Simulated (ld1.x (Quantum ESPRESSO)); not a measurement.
## Pseudopotential generation for americium: RRKJ, PBEsol, scalar-relativistic.

Am (Z = 95), norm-conserving RRKJ (Kleinman–Bylander form), made with ld1.x (Quantum ESPRESSO) 7.5 (PBEsol, scalar-relativistic). Core [Xe] 4f14 5d10 5f7, reference 6s2 6p6 6d1 7s1 7p0. Waves: 6s (bound): rc 1.80 bohr; 6d (bound): rc 3.50 bohr; 6f channel at 0.05 Ry: rc 3.60 bohr; 6p (bound): rc 2.60 bohr. Local part: the p channel. Core correction: a·sin(br)/r model core, default radius (core density twice the valence density). rho0 = 0.001.

Occupied shells without a wave of their own: 7s. They enter only through the test configuration that unscreens the potential, and ld1.x also counts them in the model core charge.

All-electron outer shells of the reference configuration (PBEsol, scalar-relativistic, ld1.x):

| shell | level (eV) | outermost node (bohr) | outermost maximum (bohr) |
| --- | --- | --- | --- |
| 5d | -110.72 | 0.41 | 0.75 |
| 6s | -50.43 | 0.73 | 1.26 |
| 6p | -22.47 | 0.83 | 1.52 |
| 7s | -3.77 | 1.66 | 3.43 |
| 5f | -2.14 | 0.41 | 0.96 |
| 6d | -1.02 | 1.01 | 2.48 |
| 7p | -0.93 | 2.16 | 5.25 |

(1) Does this generation succeed?

Answers

(1) No. ld1.x (Quantum ESPRESSO) 7.5 stopped with "compute_chi: n is too large": near the origin the numerical χ = (ε − T − V_loc)φ did not join its small-r series within 0.05 bohr.

Time and hardware: the run behind this lasted 0.25 s of wall time on one thread (processor not recorded).
